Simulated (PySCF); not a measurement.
**CH11BGeSi2**

The system: CH11BGeSi2, a small molecule; neutral, singlet. The structure, one conformer, was relaxed in the gas phase by PBE0-D3(BJ)/def2-SVP. No frequency run checks that it is a minimum.

SMILES: C[SiH]([GeH3])B[SiH3]

```tsv
atom	x (Å)	y (Å)	z (Å)
Si1	-0.794	-0.977	-0.586
C2	-0.908	-1.746	1.128
Ge3	-1.553	1.343	-0.434
B4	0.852	-0.174	-1.234
Si5	2.277	0.486	0.024
H6	-1.736	-1.627	-1.551
H7	-0.298	-1.177	1.845
H8	-1.946	-1.772	1.490
H9	-0.528	-2.780	1.104
H10	-2.918	1.285	0.286
H11	-1.749	2.003	-1.809
H12	-0.616	2.224	0.415
H13	0.924	0.122	-2.406
H14	2.663	1.913	-0.221
H15	3.500	-0.357	-0.195
H16	1.904	0.359	1.470
```

Shieldings: GIAO PBE0/pcSseg-1. Shifts are against computed references at the same level: C TMS (σ 184.4 ppm), H TMS (σ 31.27 ppm), Si TMS (σ 352.0 ppm). Core levels by delta-SCF with SCAN, pcX-2 on the ionised atom and pcseg-1 elsewhere, spin-free X2C (2p3/2 is the spin-free 2p value less a third of a first-order spin-orbit splitting); from the vacuum level, for chosen atoms.

Problem. Give the shieldings and core levels atom by atom.

Solution. 
| atoms | bonded to | σ (ppm) | δ (ppm) | core level (eV) |
| --- | --- | --- | --- | --- |
| Si1 | 1 B + 1 C + 1 Ge + 1 H | 367.9 | -15.9 | 2p3/2 106.03 |
| C2 | 1 Si + 3 H | 192.3 | -7.9 | 1s 290.32 |
| Ge3 | 1 Si + 3 H | 1693.4 | - | - |
| B4 | 2 Si + 1 H | -6.0 | - | - |
| Si5 | 1 B + 3 H | 452.8 | -100.8 | 2p3/2 106.10 |
| H6 | 1 Si | 26.32 | 4.95 | - |
| H7 H8 H9 | 1 C | 30.59 | 0.68 | - |
| H10 H11 H12 | 1 Ge | 28.04 | 3.22 | - |
| H13 | 1 B | 20.43 | 10.84 | - |
| H14 H15 H16 | 1 Si | 27.42 | 3.84 | - |

Values are those of this one static structure, with the three H of a rotating XH3 group averaged; atoms that internal rotation interchanges would show their mean in an NMR spectrum.

Core levels of B4 are left out, their hole states being strongly spin-contaminated.

Problem. By CAM-B3LYP/def2-SVPD (TDDFT singlets, Tamm-Dancoff triplets, ionisation by delta-SCF), where does absorption start, and what does vertical ionisation take?

Solution. The lowest singlet lies at 3.76 eV (f 0.034), the strongest of the first 6 at 5.50 eV (f 0.107), the lowest triplet at 2.97 eV; vertical ionisation takes 9.12 eV.

Shieldings and excitations lack spin-orbit coupling, which matters at and next to atoms heavier than Zn.

The 3 runs behind this took 5 min in all, one thread each of Arm Neoverse V1 on a shared host, launched as `OMP_NUM_THREADS=1 python cluster_run.py task.json out`.
